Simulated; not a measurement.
All-electron atom: Tc19+ in [Ar] 3d6.

Method: Dirac Kohn-Sham, B86b exchange with PBE correlation, spin-unpolarised, spherical densities, point nucleus; open shells fill j = l - 1/2 first; computed with a radial shooting solver on a logarithmic mesh with Libxc functionals.

Energy parts (eV):
total: -111691.954
kinetic: 116230.553
electron-nucleus: -254878.777
Hartree: 29910.667
exchange-correlation: -2954.397

Orbitals (lengths in bohr, moments of r in powers of bohr; r(max) is where P^2 peaks):
orbital  occ.  eigenvalue (eV)   r(max)  small-component weight
1s1/2       2        -21488.42  0.02228                2.46e-02
2s1/2       2        -3594.088   0.1261                5.11e-03
2p1/2       2        -3365.195  0.09802                5.10e-03
2p3/2       4        -3246.299   0.1019                4.93e-03
3s1/2       2        -1067.359   0.3627                1.53e-03
3p1/2       2        -980.6759   0.3479                1.48e-03
3p3/2       4        -958.0281   0.3563                1.44e-03
3d3/2       4        -810.6911   0.2925                1.34e-03
3d5/2       2        -806.0128   0.2949                1.33e-03

The highest occupied level is 3d5/2 at -806.01 eV. Summed over all electrons, <r^2> = 2.513 bohr^2, which gives a Langevin (diamagnetic) susceptibility term of -1.99 x 10^-6 cm^3/mol. For comparison, the ionisation energy in NIST's Atomic Spectra Database is 829 eV (theoretical). In exact Kohn-Sham theory the highest level is minus the ionisation energy, but local and semilocal functionals leave it too shallow, through self-interaction and a potential that decays too fast; potentials with the right tail come closer. The density falls to 0.001 e/bohr^3 at r = 1.19 bohr.

Beside tabulated values, note that spin-unpolarised runs miss the spin-polarisation part of the exchange energy of open shells.

Time and hardware: the calculation behind this needed 0.11 s (wall time) on one thread (processor not recorded).
